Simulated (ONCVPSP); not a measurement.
Scattering properties, ONCV potential for Cf (Z = 98)

ONCVPSP 4.0.1 input, shortened (lines: element, Z, core and valence counts, functional; n l f; lmax; l rc ep ncon nbas qcut; lloc lpopt rc5 dvloc0; l nproj debl; icmod fcfact rcfact), PBE, fully relativistic:

```
  Cf 98.00   12    6        4      upf
    1    0    2.00
    2    0    2.00
    2    1    6.00
    3    0    2.00
    3    1    6.00
    3    2   10.00
    4    0    2.00
    4    1    6.00
    4    2   10.00
    4    3   14.00
    5    0    2.00
    5    1    6.00
    5    2   10.00
    5    3   10.00
    6    0    2.00
    6    1    6.00
    7    0    1.75
    7    1    0.25
    3
    0    2.45    0.00    4    9    5.40
    1    2.70    0.00    3    6    5.40
    2    0.85    0.00    4    7    9.50
    3    1.10    0.00    3    6    9.20
    4    4    0.70    0.00
    0    2    1.40
    1    2    3.70
    2    1    1.80
    3    2    3.90
    0    0.00    0.00
```

Open shells are filled in proportion to 2j + 1.

The phase is arctan(r·R′/R) of the radial function R(r), unwrapped; energies in Ha, scanned from -6 to 5 Ha. A pole is an energy at which the radial function vanishes at the test radius. The pseudo phase is shifted by a multiple of π to meet the all-electron one at the reference energy, and phase errors are pseudo minus all-electron; the curves can meet again beyond the range given. Levels narrower than the energy grid can be missing from the lists of poles.

| channel | radius (bohr) | reference energy (Ha) | poles, all-electron | poles, pseudo | unbroken range about the reference energy with phases within 0.05 rad | phase error 1 Ha above the reference energy (rad) |
| --- | --- | --- | --- | --- | --- | --- |
| s | 2.48 | -0.16 | -2.00, 2.35 | -2.00, 1.93, 2.89 | below 1.9 | -0.005 |
| p3/2 | 2.75 | -0.04 | -0.61, 2.82 | -0.61, 2.68 | below 3.3 | -0.006 |
| p1/2 | 2.75 | -0.06 | -1.20, 2.15 | -1.20, 2.10 | below 3.1 | -0.002 |
| d5/2 | 0.86 | -4.46 | 3.48 | 2.73 | the whole range | -0.001 |
| d3/2 | 0.86 | -4.92 | 2.25 | 1.74 | the whole range | -0.000 |
| f7/2 | 1.11 | -0.14 | 3.47 | 3.47 | the whole range | -0.000 |
| f5/2 | 1.11 | -0.20 | 3.25 | 3.25 | the whole range | -0.000 |

Note: ghosts flagged at negative energy: s at -505.6 eV, p3/2 at -326.9 eV, p1/2 at -239.4 eV; GHOST(+) flagged for s at 61.9 eV. A true bound ghost makes a file unfit for plane-wave use.

Phases in the p3/2 channel:

```json
{"E (Ha)": "-5.96", "all-electron": "1.448", "pseudo": "1.448"}
{"E (Ha)": "-5.40", "all-electron": "1.440", "pseudo": "1.440"}
{"E (Ha)": "-4.84", "all-electron": "1.431", "pseudo": "1.431"}
{"E (Ha)": "-4.28", "all-electron": "1.420", "pseudo": "1.420"}
{"E (Ha)": "-3.72", "all-electron": "1.405", "pseudo": "1.405"}
{"E (Ha)": "-3.16", "all-electron": "1.385", "pseudo": "1.385"}
{"E (Ha)": "-2.60", "all-electron": "1.355", "pseudo": "1.355"}
{"E (Ha)": "-2.04", "all-electron": "1.303", "pseudo": "1.303"}
{"E (Ha)": "-1.48", "all-electron": "1.169", "pseudo": "1.169"}
{"E (Ha)": "-0.92", "all-electron": "-0.781", "pseudo": "-0.781"}
{"E (Ha)": "-0.36", "all-electron": "-1.725", "pseudo": "-1.725"}
{"E (Ha)": "0.20", "all-electron": "-2.027", "pseudo": "-2.027"}
{"E (Ha)": "0.76", "all-electron": "-3.318", "pseudo": "-3.324"}
{"E (Ha)": "1.32", "all-electron": "-4.375", "pseudo": "-4.379"}
{"E (Ha)": "1.88", "all-electron": "-4.580", "pseudo": "-4.586"}
{"E (Ha)": "2.44", "all-electron": "-4.670", "pseudo": "-4.680"}
{"E (Ha)": "3.00", "all-electron": "-4.731", "pseudo": "-4.756"}
{"E (Ha)": "3.56", "all-electron": "-4.791", "pseudo": "-4.896"}
{"E (Ha)": "4.12", "all-electron": "-4.883", "pseudo": "-7.341"}
{"E (Ha)": "4.68", "all-electron": "-5.160", "pseudo": "-7.791"}
```

Run time: the ONCVPSP run behind this needed 7.2 s of wall time on one thread (processor not recorded).
